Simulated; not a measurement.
Relaxation of CH₉FO₃Si₃ (17 atoms, charge 0, multiplicity 1), to a largest force component of 0.02 eV/Å in at most 40 steps.

Computed with an electronic-structure code, RHF/STO-3G.

```xyz
17
Properties=species:S:1:pos:R:3
Si 0.000 0.000 0.000
F 0.000 0.000 1.590
O 1.584 0.000 -0.559
C 2.350 -1.163 -0.836
H 1.719 -1.905 -1.367
H 3.218 -0.893 -1.473
H 2.714 -1.602 0.116
O -0.791 1.371 -0.559
Si -2.400 1.426 -1.040
H -3.212 0.642 -0.114
H -2.862 2.811 -1.038
H -2.527 0.874 -2.385
O -0.791 -1.371 -0.559
Si -1.673 -2.433 0.398
H -1.263 -2.287 1.792
H -3.096 -2.132 0.276
H -1.426 -3.804 -0.040
```

Problem. Where does it end, and by what steps?

Solution. The run ended unconverged. Limits of this set-up: minimal basis. After 39 steps the energy has fallen by 0.548 eV; H16 moved furthest, 1.59 Å.

| step | energy less start (eV) | largest force component (eV/Å) | accepted |
| --- | --- | --- | --- |
| 0 | 0.0000 | 2.232 | yes |
| 2 | -0.4193 | 0.527 | yes |
| 4 | -0.4763 | 0.439 | yes |
| 6 | -0.4919 | 0.134 | yes |
| 8 | -0.4991 | 0.328 | no |
| 10 | -0.5082 | 0.074 | yes |
| 12 | -0.5140 | 0.098 | yes |
| 14 | -0.5177 | 0.263 | no |
| 16 | -0.5210 | 0.032 | yes |
| 18 | -0.5235 | 0.257 | no |
| 20 | -0.5293 | 0.066 | yes |
| 22 | -0.5331 | 0.096 | yes |
| 24 | -0.5366 | 0.174 | yes |
| 26 | -0.5394 | 0.029 | yes |
| 28 | -0.5395 | 0.157 | no |
| 30 | -0.5414 | 0.022 | yes |
| 32 | -0.5425 | 0.059 | yes |
| 34 | -0.5443 | 0.089 | yes |
| 36 | -0.5458 | 0.067 | yes |
| 38 | -0.5471 | 0.091 | yes |
| 39 | -0.5478 | 0.064 | yes |

```xyz
17
Properties=species:S:1:pos:R:3
Si -0.283 -0.128 0.129
F 0.176 -0.206 1.653
O 1.038 0.106 -0.840
C 2.015 -0.927 -0.849
H 1.617 -1.884 -1.208
H 2.825 -0.636 -1.522
H 2.456 -1.103 0.139
O -1.253 1.145 -0.045
Si -2.161 1.619 -1.341
H -3.355 0.844 -1.412
H -2.499 2.989 -1.167
H -1.443 1.457 -2.561
O -1.020 -1.510 -0.252
Si -1.529 -2.775 0.673
H -0.419 -3.429 1.284
H -2.416 -2.332 1.695
H -2.208 -3.695 -0.174
```

The run took 95 s on 1 thread of Arm Neoverse V2, with other jobs on the host, peak memory 0.15 GiB.
